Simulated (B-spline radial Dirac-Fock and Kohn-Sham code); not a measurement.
Diagram lines of Bk³⁶⁺

System: berkelium as Bk³⁶⁺ in the configuration [Kr] 4d10 4f14 5s1.

The run's input, task.json:

```json
{"items": [{
  "Z": 97,
  "q": 36,
  "cfg": [[1, 0, 2], [2, 0, 2], [2, 1, 6], [3, 0, 2], [3, 1, 6], [3, 2, 10], [4, 0, 2], [4, 1, 6], [4, 2, 10], [4, 3, 14], [5, 0, 1]],
  "A": 247,
  "rrms": 5.8153,
  "do": ["binding"]
}]}
```

Command: `python xray_run.py task.json out`

Level of theory: Dirac-Fock energy differences between relaxed states, corrected for Breit and QED terms; a radial atomic solver. A line energy is the difference of two single-hole energies; the list is a selection of electric-dipole transitions between resolved j subshells. Correlation energy is missing from these numbers.

```csv
line,energy (eV),wavelength (Å)
Kβ2' (K-N3),130413.1,0.095070
Kβ2'' (K-N2),130089.4,0.095307
Kβ1 (K-M3),126626.2,0.097914
Kβ3 (K-M2),125457.6,0.098826
Kα1 (K-L3),112139.0,0.11056
Kα2 (K-L2),107197.6,0.11566
Lγ3 (L1-N3),24106.5,0.51432
Lγ2 (L1-N2),23782.8,0.52132
Lγ1 (L2-N4),23508.1,0.52741
Lβ3 (L1-M3),20319.6,0.61017
Lβ1 (L2-M4),20051.1,0.61834
Lβ7 (L3-O1),19246.7,0.64419
Lβ4 (L1-M2),19150.9,0.64741
Lβ2 (L3-N5),18626.2,0.66564
Lβ15 (L3-N4),18566.7,0.66778
Lη (L2-M1),17856.7,0.69433
Lα1 (L3-M5),15337.2,0.80839
Lα2 (L3-M4),15109.7,0.82056
Lℓ (L3-M1),12915.4,0.95997
Mγ (M3-N5),4138.9,2.9956
```

Values without a named source are computed, but for edge energies of neutral atoms, which are taken from tables.
